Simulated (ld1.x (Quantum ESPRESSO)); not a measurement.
**Pseudopotential generation for francium (Fr): PAW, PBE, scalar-relativistic.**

- Element: Fr (Z = 87)
- Generator: ld1.x (Quantum ESPRESSO) 7.5
- Type: PAW
- Functional: PBE
- Relativity: scalar-relativistic
- Frozen core: [Xe] 4f14 5d10
- Valence charge: 9
- Reference configuration: 6s2 6p6 7s1 7p0
- Partial waves: 6s (bound): rcut 2.25, rcutus 2.35 bohr; 7s (bound): rcut 2.25, rcutus 2.35 bohr; 6p (bound): rcut 3.40, rcutus 4.15 bohr; 7p (bound, empty): rcut 3.40, rcutus 4.15 bohr; 6d channel at 0.45 Ry: rcut 2.65, rcutus 3.25 bohr
- Local potential: all-electron potential smoothed inside 3.05 bohr (lloc = -1)
- Core correction: a·sin(br)/r model core inside 2.05 bohr
- Augmentation charge: BESSEL, radius 2.00 bohr

Results:

```json
{
 "Configuration tests": "test run stopped at test 5 of 5 (negative rho), 2 before it not solved; not counted: 6s2 6p6 7s0 7p0 (solver errors, printed error -354 eV); 6s1 6p6 7s1 7p0 (solver errors, printed error -438 eV)",
 "Lowest eigenvalue of the overlap operator": "-0.55 (p channel); it is negative, so in a basis up to 400 Ry S is not positive definite and the file is unfit for use"
}
```

The ghost test of this file was not conclusive. Its overlap operator is not positive definite in a basis up to 400 Ry (lowest eigenvalue p -0.55), so the file is unfit for use: the generalised eigenproblem breaks down once the basis is large enough, and its test numbers describe a broken file.

Generation and tests took about 4.4 s on one core of a shared server CPU.
